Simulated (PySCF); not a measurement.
Predicted spectroscopic data

- structure optimised with GFN2-xTB
- shielding tensors at PBE0/pcSseg-1 (GIAO)
- run in PySCF 2.14
- one conformer, no solvent model, rapidly exchanging positions averaged, non-relativistic Hamiltonian

δ = σ(ref) − σ, references computed at the same level: TMS for ¹H, ¹³C. Splittings of carbon signals by F and P are missing where no couplings were computed. Where no couplings were computed, multiplicities follow the n + 1 count of equivalent neighbours, and m marks all less simple cases (inequivalent or close neighbours, rings, F or P nearby). Acid and N–H amide carbonyl carbons lie up to 10 ppm further downfield in solution (hydrogen bonding). Shifts are as computed. Against solution values, carbons near 30 ppm lie about +3 ppm off and those near 130 ppm about +5 ppm. Of 1211 compounds with measured shifts, 218 miss one by over three times the rms of a fit or turn the order of signals round; such compounds aren't used in these exercises. OH and NH positions are gas-phase values without hydrogen bonding to other molecules.

Compound 1 (C6H8O2Si). ¹H NMR (600 MHz, computed): δ 7.32 (br s, 1H), 6.62 (br s, 1H), 6.32 (br s, 1H), 4.58 (q, 2H), 0.37 (t, 3H). ¹³C{¹H} NMR (computed): δ 168.9, 148.7, 127.8, 110.0, 104.0, -5.0. Structure: SMILES C=C(C#C[SiH2]C)C(=O)O.

Compound 2 (C7H9N3). ¹H NMR (600 MHz, computed): δ 8.05 (s, 1H), 5.04 (sept, 1H), 3.73 (s, 1H), 1.77 (d, 6H). ¹³C{¹H} NMR (computed): δ 147.5, 122.8, 102.8, 77.0, 54.8, 23.6. Structure: SMILES C#Cc1cnnn1C(C)C.

Compound 3 (C6H11O2PSi). ¹H NMR (600 MHz, computed): δ 7.67 (m, 1H), 7.12 (m, 1H), 4.40 (m, 3H), 4.38 (s, 3H), 1.88 (s, 3H). ¹³C{¹H} NMR (computed): δ 171.0, 164.0, 126.6, 121.3, 62.9, 13.8. Structure: `COC1=C(C)C=C([SiH3])[P@H]1=O`.

Compound 4 (C6H8O2Si). ¹H NMR (600 MHz, computed): δ 7.14 (s, 2H), 4.15 (m, 2H), 2.69 (m, 1H), 0.46 (t, 3H). ¹³C{¹H} NMR (computed): δ 208.7 (C), 153.7 (CH), 50.9 (CH), -7.2 (CH3). Structure: SMILES C[SiH2]C1C(=O)C=CC1=O.

Compound 5 (C4H11FSi3). ¹H NMR (600 MHz, computed): δ 4.27 (m, 1H), 4.01 (m, 1H), 3.88 (m, 1H), 3.52 (d, 3H), 2.48 (m, 1H), 2.35 (m, 1H), 1.93 (m, 1H), 1.80 (m, 1H), 1.50 (m, 1H). ¹³C{¹H} NMR (computed): δ 96.0 (C), 43.4 (CH2), 40.6 (CH2), 7.6 (CH). Structure: `F[C@]12C[C@H](C1)[Si@@H]([SiH3])[SiH2]2`.

Compound 6 (C6H8O2Si). ¹H NMR (600 MHz, computed): δ 8.17 (d, 1H), 7.45 (m, 1H), 6.67 (m, 1H), 4.66 (m, 2H), 4.17 (s, 3H). ¹³C{¹H} NMR (computed): δ 170.9, 166.3, 155.3, 146.5, 140.1, 49.9. Structure: SMILES COC(=O)C1=CC=C[SiH2]1.

Timing: 6 timed runs behind this (PBE0/pcSseg-1 NMR shielding; inputs of 17 to 21 atoms) needed 33 s to 1.9 min of wall time each (median 58 s), on one thread of various AMD EPYC, Arm Neoverse and Intel Xeon processors. The hosts were shared, so the times are rough.
